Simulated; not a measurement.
Values are calculated unless marked as measured or tabulated.
Kinetic energies: the exact non-interacting value of the Kohn-Sham orbitals and orbital-free approximations, as 100 (|E| - |E exact|)/|E exact|, negative where the magnitude is too small. Species: Zn [Ar] 3d10 4s2; C3+ [He] 2s1; Zr4+ [Kr]; Am [Rn] 5f7 7s2; No [Rn] 5f14 7s2. Level of theory: non-relativistic Kohn-Sham, PBE, spin-polarised, spherical densities, point nucleus (a radial shooting solver on a logarithmic mesh with Libxc functionals). Every spin shell is full or empty, so the densities are truly spherical. Functionals are evaluated on that one density, not self-consistently.

functional            Zn      C3+     Zr4+       Am       No
exact (hartree)  1777.93  34.6755  3535.95  27694.9  32788.6
Thomas-Fermi       -6.35    -9.94    -5.66    -4.35    -4.26
von Weizsacker    -50.65    -5.49   -55.18   -66.59   -67.39
TF + vW           +43.00   +84.56   +39.16   +29.06   +28.35
TF + vW/9          -0.87    +0.56    -0.68    -0.64    -0.63
TF + vW/5          +3.52    +8.96    +3.30    +2.33    +2.27
revAPBEK           +0.23    +1.15    +0.34    +0.19    +0.18
Perdew 92          -0.86    +0.58    -0.67    -0.63    -0.63
Thakkar            -0.55    +0.58    -0.49    -0.81    -0.84
LKT               +23.34   +55.87   +20.97   +14.93   +14.53

Cost: 5 timed runs behind this needed 0.14 to 0.52 s of wall time each (median 0.29 s), on one thread (processor not recorded).
